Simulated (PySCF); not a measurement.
zinc atom (Zn), singlet. Base run: B3LYP/cc-pVTZ (PySCF).

The PySCF input:
```python
from pyscf import gto, scf, dft

mol = gto.M(
    atom='''
Zn    0.000000    0.000000    0.000000
''',
    basis='cc-pvtz',
    charge=0,
    spin=0,
    verbose=4,
)

mf = dft.RKS(mol)
mf.xc = 'b3lyp'
mf.kernel()
```

Each row names what was changed in the base input (with any setting that the change needs).

```json
[
 {"change": "base", "ΔE vs base (eV)": "0.00", "<S^2>": "0.000", "SCF cycles": "6", "outcome": "converged"},
 {"change": "charge = 0; multiplicity = 3", "ΔE vs base (eV)": "4.09", "<S^2>": "2.001", "SCF cycles": "8", "outcome": "converged"},
 {"change": "charge = 0; multiplicity = 5", "ΔE vs base (eV)": "16.05", "<S^2>": "6.000", "SCF cycles": "45", "outcome": "converged"},
 {"change": "reference = unrestricted", "ΔE vs base (eV)": "0.00", "<S^2>": "0.000", "SCF cycles": "6", "outcome": "converged"},
 {"change": "charge = 1; multiplicity = 4", "ΔE vs base (eV)": "23.02", "<S^2>": "3.750", "SCF cycles": "39", "outcome": "converged"},
 {"change": "charge = 2; multiplicity = 1", "ΔE vs base (eV)": "27.75", "<S^2>": "0.000", "SCF cycles": "6", "outcome": "converged"},
 {"change": "charge = 1; multiplicity = 2", "ΔE vs base (eV)": "9.39", "<S^2>": "0.750", "SCF cycles": "8", "outcome": "converged"},
 {"change": "charge = 0; multiplicity = 3; reference = restricted open-shell", "ΔE vs base (eV)": "4.10", "<S^2>": "2.000", "SCF cycles": "8", "outcome": "converged"},
 {"change": "charge = -1; multiplicity = 2", "ΔE vs base (eV)": "0.98", "<S^2>": "0.751", "SCF cycles": "8", "outcome": "converged"},
 {"change": "charge = 1; multiplicity = 4; reference = restricted open-shell", "ΔE vs base (eV)": "-", "<S^2>": "-", "SCF cycles": "50", "outcome": "not converged"}
]
```

Open shells are given as the SCF converged; they aren't shown to be the lowest states, and a large step between rows can be another state.

All states are at the same geometry, so the differences are vertical. Another spin state of an ion may lie lower. Anions depend strongly on diffuse functions, and one that lies above the neutral species isn't bound at this level. A row whose <S^2> is well above S(S+1) is a mixture of spin states.
